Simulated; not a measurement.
Reaction (formal exchange of groups at the Al–Si bond): `CB(F)[SiH2][AlH2]` + `[CH3][AlH][OH]` → `[CH3][Al]([OH])[AlH2]` + `CB(F)[SiH3]`

Computed with an electronic-structure code on PBE0-D4/def2-TZVP structures; ΔE is electronic, products minus reactants. CBS: MP2 limit from def2 TZ/QZ plus the TZ coupled-cluster correction, frozen cores. DFT in def2-TZVPP. B3LYP here is the variant with VWN-RPA as its local correlation; programs differ in this. Each species was taken in one conformer, which may not be the lowest.

Question: Is it downhill or uphill in electronic energy at CCSD(T)/CBS, and by how much? (An estimate is asked.)

Answer: the program gave: Uphill: ΔE = +3.8 kcal/mol.

Question: What do these levels give: PBE-D4, r2SCAN-D4, B3LYP-D4, PBE, r2SCAN, PBE0, B3LYP, HF/def2-TZVPP, HF/def2-QZVPP, MP2/def2-QZVPP, MP2/CBS(def2), CCSD/CBS(def2)? (An estimate is asked.)

Answer: Computed: PBE-D4 4.4, r2SCAN-D4 5.3, B3LYP-D4 4.2, PBE 3.9, r2SCAN 5.2, PBE0 3.8, B3LYP 3.5, HF/def2-TZVPP 1.9, HF/def2-QZVPP 1.9, MP2/def2-QZVPP 4.6, MP2/CBS(def2) 4.7, CCSD/CBS(def2) 3.4 kcal/mol.

Largest T1 diagnostic among the species: 0.014.

In def2-TZVPP, CCSD(T) changes the Hartree–Fock value by +1.7 kcal/mol (the triples alone add +0.4 kcal/mol) and MP2 changes it by +2.5 kcal/mol. The D4 term adds +0.7 kcal/mol with B3LYP and +0.4 kcal/mol with PBE0; it sums over pairs of atoms, weighted by their polarisabilities, and B3LYP, whose exchange is more repulsive, gets the larger term.

Wall times of runs on species here (8 to 12 atoms): PBE-D4/def2-TZVPP single point (4 runs), 2.4 to 3.6 s each on 2 to 4 threads; PBE0-D4/def2-TZVP vibrational analysis (3 runs), 98 s to 2.6 min each on 2 threads. They ran on Arm Neoverse V1 or Arm Neoverse V2 (where recorded). Some hosts were shared, and the program was a development build.
